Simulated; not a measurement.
Kinetic energies: the exact non-interacting value of the Kohn-Sham orbitals and orbital-free approximations, in hartree. Species: Fr34+ [Kr] 4d10 4f7; Cs+ [Xe]; At55+ [Ar] 3d10 4s2; Th4+ [Rn]. All-electron calculation, non-relativistic Kohn-Sham, exchange-only LDA, spin-polarised, spherical densities, point nucleus. Program: a radial shooting solver on a logarithmic mesh with Libxc functionals. Every spin shell is full or empty, so the densities are truly spherical. Functionals are evaluated on that one density, not self-consistently.

exact: Fr34+ 21859.9; Cs+ 7545.16; At55+ 18885.2; Th4+ 24342.1
Thomas-Fermi: Fr34+ 20847; Cs+ 7154.9; At55+ 17959; Th4+ 23263
von Weizsacker: Fr34+ 7780.9; Cs+ 3036.9; At55+ 7499.3; Th4+ 8279.4
TF + vW: Fr34+ 28628; Cs+ 10192; At55+ 25458; Th4+ 31543
TF + vW/9: Fr34+ 21711; Cs+ 7492.4; At55+ 18792; Th4+ 24183
TF + vW/5: Fr34+ 22403; Cs+ 7762.3; At55+ 19459; Th4+ 24919
LC94: Fr34+ 21862; Cs+ 7548.2; At55+ 18928; Th4+ 24351
APBEK: Fr34+ 21867; Cs+ 7551.8; At55+ 18935; Th4+ 24356
revAPBEK: Fr34+ 21898; Cs+ 7564.5; At55+ 18967; Th4+ 24387
Perdew 92: Fr34+ 21713; Cs+ 7493.0; At55+ 18794; Th4+ 24185
Thakkar: Fr34+ 21687; Cs+ 7497.4; At55+ 18796; Th4+ 24147
Pearson: Fr34+ 21670; Cs+ 7476.0; At55+ 18740; Th4+ 24149
LKT: Fr34+ 25376; Cs+ 8937.1; At55+ 22376; Th4+ 28048
PG1: Fr34+ 24610; Cs+ 8636.3; At55+ 21639; Th4+ 27228
DePristo-Kress: Fr34+ 21816; Cs+ 7535.0; At55+ 18890; Th4+ 24296

Cost: 4 timed runs behind this needed 0.19 to 0.41 s of wall time each, on one thread of Arm Neoverse N1. The hosts were shared with other jobs, which can slow a run.
